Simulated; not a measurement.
Two structures of CH₆AlFO, closed shell, reached by relaxing down either side of one saddle point (PBE0-D4/def2-TZVP). Energies are electronic, without zero-point energy. Basis: def2-TZVPP and def2-QZVPP; cores frozen in the correlated methods. Extrapolation: Hartree–Fock as exp(−7.88 √X), correlation as X^−2.97. First:

```tsv
atom	x (Å)	y (Å)	z (Å)
Al1	-0.6236	0.3310	-0.0122
H2	-0.9031	1.8965	-0.1569
C3	0.3773	-0.4167	1.4810
F4	-1.7873	-0.6636	-0.7183
H5	0.6557	0.9316	-2.1261
O6	0.5322	0.1049	-1.6461
H7	1.2997	0.1421	1.6696
H8	-0.2066	-0.3845	2.4066
H9	0.6513	-1.4623	1.3113
H10	0.0042	-0.4789	-2.2089
```

Second:

```csv
atom,x (Å),y (Å),z (Å)
Al1,-0.3040,-0.4285,-0.4039
H2,-0.8739,1.9278,-0.4593
C3,0.4307,-0.4570,1.3810
F4,-1.9423,-0.4892,-0.6454
H5,-0.1654,1.9648,-0.7088
O6,0.7139,-0.5250,-1.7527
H7,1.4488,-0.0607,1.3968
H8,-0.1786,0.1262,2.0759
H9,0.4730,-1.4790,1.7692
H10,0.3978,-0.5794,-2.6527
```

(1) Which bonds change from the first to the second?

(2) Give the saddle point's structure and its height above each. (Judge from chemistry; the value comes from the calculation.)

The T1 diagnostic stays at or below 0.012.

Answers

(1) CH₄AlF ([CH3][AlH][F]) + H₂O → CH₄AlFO ([CH3][Al]([OH])[F]) + H₂; bonds formed: H2–H5; dative contacts that become bonds: Al1–O6; bonds broken: Al1–H2, H5–O6.

(2) By the calculation: 17.24 kcal/mol above the first and 26.78 kcal/mol above the second (CCSD(T) at an estimated basis limit (MP2 extrapolated from triple and quadruple zeta, plus CCSD(T) − MP2 in triple zeta)).
```xyz
10
angstrom
Al -0.4790 -0.0214 -0.1781
H -0.4785 1.6863 -0.6352
C 0.3783 -0.4328 1.5022
F -1.9424 -0.6763 -0.6042
H 0.0824 1.1682 -1.3919
O 0.5659 0.0900 -1.7038
H 1.3346 0.0874 1.6038
H -0.2484 -0.1488 2.3519
H 0.5731 -1.5062 1.5893
H 0.2137 -0.2463 -2.5339
```

The step is the kind of ligand exchange by which a precursor binds to a hydroxyl group, or is hydrolysed, in atomic layer deposition of oxides.

Labels in which every atom is bracketed show which atoms are joined, not bond orders.

For scale, one of the runs: CCSD(T)/def2-TZVPP, 219 basis functions, launched by `dft run in.yaml --threads 4 --pin off --events-out ev --progress --plain --max-ram 9574MiB`. The run took 41 s on 4 CPU threads of an Intel Xeon Platinum 8488C (shared host), with 3.4 GiB of host memory at its peak.
